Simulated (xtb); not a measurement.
Here is a job for xtb.
```
$ xtb mol.xyz --gfn 1 --uhf 1 --ohess --json

# file mol.xyz
8

F      2.31105681    -0.60630354     0.44802213
C      1.21661307    -0.19266073    -0.15737279
F      1.43520919     0.16637079    -1.40914534
C     -0.02232275    -0.14002458     0.44908467
F     -0.08594854    -0.53913187     1.72909540
C     -1.20234980     0.28213038    -0.12957288
F     -1.29668040     0.70258278    -1.37774912
F     -2.35826408     0.31018513     0.50168426
```

What is the computed harmonic frequencies (imaginary ones negative) (GFN1-xTB run with xtb)?

65, 83, 115, 145, 153, 217, 344, 361, 363, 516, 520, 718, 990, 1180, 1285, 1315, 1553, 1557 cm⁻¹

Give the total energy at the end of the optimisation at the level GFN1-xTB.

-31.9490 Eh

Predict the zero-point energy from GFN1-xTB.

16.4 kcal/mol
